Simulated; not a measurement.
The gold ion Au2.5+, configuration [Xe] 4f14 5d(up 5, down 3.5) (fractional occupations, a model configuration).

All-electron calculation, scalar-relativistic Kohn-Sham, PBE, spin-polarised, spherical densities, point nucleus. Program: a radial shooting solver on a logarithmic mesh with Libxc functionals.

Energy parts (eV):
| part | energy |
|---|---|
| total | -517293.86 |
| kinetic | 578957.21 |
| electron-nucleus | -1285171.97 |
| Hartree | 198754.94 |
| exchange-correlation | -9834.04 |

Orbitals (lengths in bohr, moments of r in powers of bohr):
orbital  occ.  eigenvalue (eV)      <r>       <r^4>      <r^2>
1s down     1        -80817.64  0.01686   4.241e-07  0.0003929
1s up       1        -80817.64  0.01686   4.241e-07  0.0003929
2s up       1        -14283.02  0.07111  0.00006219   0.005992
2s down     1        -14282.90  0.07111  0.00006219   0.005992
2p up       3        -12349.52  0.06424  0.00005052   0.005047
2p down     3        -12349.42  0.06424  0.00005052   0.005047
3s up       1        -3393.295   0.1838    0.002249    0.03864
3s down     1        -3393.251   0.1838    0.002249    0.03864
3p up       3        -2832.603   0.1851    0.002474    0.03974
3p down     3        -2832.554   0.1851    0.002474    0.03974
3d up       5        -2234.343   0.1677    0.001902    0.03292
3d down     5        -2234.258   0.1677    0.001902    0.03292
4s up       1        -759.2481   0.4070     0.05042     0.1869
4s down     1        -759.1358   0.4070     0.05042     0.1869
4p up       3        -575.4311   0.4335     0.06750     0.2136
4p down     3        -575.3274   0.4335     0.06748     0.2136
4d up       5        -354.9262   0.4584     0.09354     0.2428
4d down     5        -354.8060   0.4583     0.09342     0.2427
5s up       1        -137.5190   0.9258       1.339     0.9611
5s down     1        -136.7462   0.9242       1.331     0.9579
4f up       7        -110.1606   0.4987      0.1871     0.3015
4f down     7        -109.9883   0.4981      0.1854     0.3006
5p up       3         -88.7745    1.066       2.478      1.284
5p down     3         -87.8211    1.065       2.467      1.280
5d up       5         -34.3309    1.461       10.53      2.479
5d down   3.5         -33.2772    1.467       10.86      2.506

The highest occupied level is 5d down at -33.277 eV. Spin moment in Bohr magnetons: 1.5. The density falls to 0.001 e/bohr^3 at r = 3.39 bohr.

Time and hardware: the calculation behind this took 0.4 s of wall time on one thread (processor not recorded).
